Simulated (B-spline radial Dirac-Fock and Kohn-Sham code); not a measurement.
**Internal conversion coefficients of Am at 404 keV**

Z = 95 (americium), transition energy 404 keV. Model: a Dirac-Hartree-Slater potential of the neutral atom with a Latter tail (no hole, which puts coefficients of high multipoles low close above an edge), finite nucleus with surface currents. Program: a B-spline atomic structure program. Subshells that would emit electrons below 1 keV are left out.

```
subshell  electron energy (keV)        E1        E2        E3        M2      M5
       K                 279.02    0.0181    0.0465     0.118      1.16    9.74
      L1                 380.19   0.00255   0.00979    0.0460     0.277    7.30
      L2                 381.05  0.000640    0.0205     0.177    0.0481    2.66
      L3                 385.49  0.000344   0.00601    0.0363    0.0152    8.18
      M1                 397.87  0.000594   0.00248    0.0128    0.0701    2.19
      M2                 398.26  0.000165   0.00559    0.0499    0.0134   0.821
      M3                 399.30  9.43e-05   0.00174    0.0107   0.00450    2.76
      M4                 399.90  2.33e-06  2.58e-05  0.000217  7.94e-05  0.0868
      M5                 400.11  2.57e-06  1.17e-05  0.000168  6.82e-06  0.0870
   total                           0.0228    0.0963     0.478      1.62    36.1
```

Q: For a pure E1 transition, what fraction of decays emits a photon?

A: 1/(1 + α) = 0.978 with the total α = 0.0228; the total includes the outer subshells that are not listed.

Values without a named source are computed, but for edge energies of neutral atoms, which are taken from tables.
